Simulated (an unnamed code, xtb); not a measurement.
One start relaxed at several levels (xtb for GFN2-xTB, else the unnamed code in def2-TZVP; correlated levels with the program's default frozen cores; the unnamed code runs restricted): CH7NSi (intended: SMILES NC[SiH3]), positions of N1 and Si3 exchanged.

```xyz
10

N      0.1586    -0.8304     1.0251
C      0.3653     0.1321    -0.5658
Si    -0.5526     1.2641    -0.5852
H     -0.3440     1.8263    -1.4417
H     -1.5240     0.8942    -0.7036
H      0.1702    -0.5383    -1.4311
H      1.4123     0.4993    -0.6203
H      1.0995    -1.9601     1.0379
H     -1.2186    -1.3379     1.1150
H      0.4334     0.0506     2.1697
```
Charge 0, spin multiplicity 1.

MP2 started from a stationary point reached with PBE/def2-TZVP. Bonds are judged by distance (1.2 times the sum of covalent radii, 1.32 for bridging hydrogen, 1.5 where pieces are held stiffly; atoms across a flat four-ring of two O, N, S or halogen bridges, and doubly bridged s-block atoms, are not joined).

| level | first stationary point | lowering from it (kcal/mol) | final structure | point group | C–N bonds (Å) | C–Si bonds (Å) | C–H bonds (Å) | lowest mode (cm⁻¹) | rough cost (core-s, shared machine) |
|---|---|---|---|---|---|---|---|---|---|
| GFN2-xTB | minimum | 0.0 | same bonds | C1 | 1.459 | 1.906 | 1.093 to 1.102 | 122 | - |
| PBE | minimum | 0.0 | lost N–H, N–H, Si–H, Si–H …; formed N–H, N–H, N–H, Si–H … (bonds: 2 C–H, 1 C–N, 1 C–Si, 3 H–N, 2 H–Si) | C1 | 1.538 | 1.974 | 1.098 | 146 | 100 |
| PBE0 | minimum | 0.0 | lost N–H, N–H, Si–H, Si–H …; formed N–H, N–H, N–H, Si–H … (bonds: 2 C–H, 1 C–N, 1 C–Si, 3 H–N, 2 H–Si) | C1 | 1.520 | 1.968 | 1.090 | 142 | 200 |
| MP2 | minimum | 0.0 | [NH3+]C[SiH2-] | C1 | 1.525 | 1.974 | 1.090 | 128 | 400 (from a pre-relaxed start) |

PBE: Another start of this set ends 44.0 kcal/mol lower at this level (the intended structure, SMILES NC[SiH3]; C1).
PBE0: Another start of this set ends 47.2 kcal/mol lower at this level (the intended structure, SMILES NC[SiH3]; C1).
MP2: Another start of this set ends 51.7 kcal/mol lower at this level (the intended structure, SMILES NC[SiH3]; C1).
